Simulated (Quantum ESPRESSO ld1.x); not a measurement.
The numbers below are computed, except where a source is named.
Question: Fm50+, configuration [Kr] 4d10 4f4 (the NIST ground configuration). Code: ld1.x of Quantum ESPRESSO 7.5. Model: Dirac Kohn-Sham, PBEsol, spin-unpolarised, spherical densities, point nucleus; open shells are shared between the two j in proportion to 2j + 1.

Spin-orbit splittings of the eigenvalues, e(l+1/2) - e(l-1/2), with zeta = 2 splitting/(2l+1) and mean radii in bohr:

| shell | occ. | splitting (eV) | zeta (eV) | <r> j=l-1/2 | <r> j=l+1/2 |
|---|---|---|---|---|---|
| 2p | 6 | 5856 | 3904 | 0.03948 | 0.05088 |
| 3p | 6 | 1396 | 930.9 | 0.1202 | 0.1400 |
| 3d | 10 | ? | ? | 0.1201 | 0.1258 |
| 4p | 6 | 429.7 | 286.5 | 0.2626 | 0.2947 |
| 4d | 10 | 81.29 | 32.52 | 0.2833 | 0.2919 |
| 4f | 4 | 25.06 | 7.161 | 0.2650 | 0.2688 |

Estimate the 3d splitting.

Answer: 268.6 eV (zeta = 107.4 eV).

Cost: the run behind this needed 0.71 s of wall time on one thread (processor not recorded).
